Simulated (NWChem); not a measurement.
# Al₂H₆; SMILES of its parts [AlH3].[AlH3]

```xyz
8

Al     0.0000     1.2993     0.0000
Al     0.0000    -1.2993     0.0000
H      0.0000     0.0000     1.1580
H      1.4190     1.9881     0.0000
H     -1.4190     1.9881     0.0000
H      0.0000     0.0000    -1.1580
H      1.4190    -1.9881     0.0000
H     -1.4190    -1.9881     0.0000
```
Atoms are numbered in this order, from 1.

Computed with NWChem. All runs use the structure optimised with PBE0-D3(BJ)/def2-TZVP. Level PBE/def2-TZVP: energy and gradient; each run changes one setting, and changes count from the defaults (medium grid, exact Coulomb integrals, symmetry on).

```json
[
 {"setting": "defaults", "size of the energy change (μHa)": "< 10", "largest change of a gradient component (μHa/bohr)": "< 30", "time, defaults = 1 (rough)": "about 1"},
 {"setting": "symmetry off", "size of the energy change (μHa)": "< 10", "largest change of a gradient component (μHa/bohr)": "other frame", "time, defaults = 1 (rough)": "2"},
 {"setting": "coarse grid", "size of the energy change (μHa)": "100", "largest change of a gradient component (μHa/bohr)": "400", "time, defaults = 1 (rough)": "about 1"},
 {"setting": "Coulomb fitting, Weigend set", "size of the energy change (μHa)": "200", "largest change of a gradient component (μHa/bohr)": "40", "time, defaults = 1 (rough)": "0.3"},
 {"setting": "Coulomb fitting, Ahlrichs set", "size of the energy change (μHa)": "400", "largest change of a gradient component (μHa/bohr)": "50", "time, defaults = 1 (rough)": "0.3"}
]
```
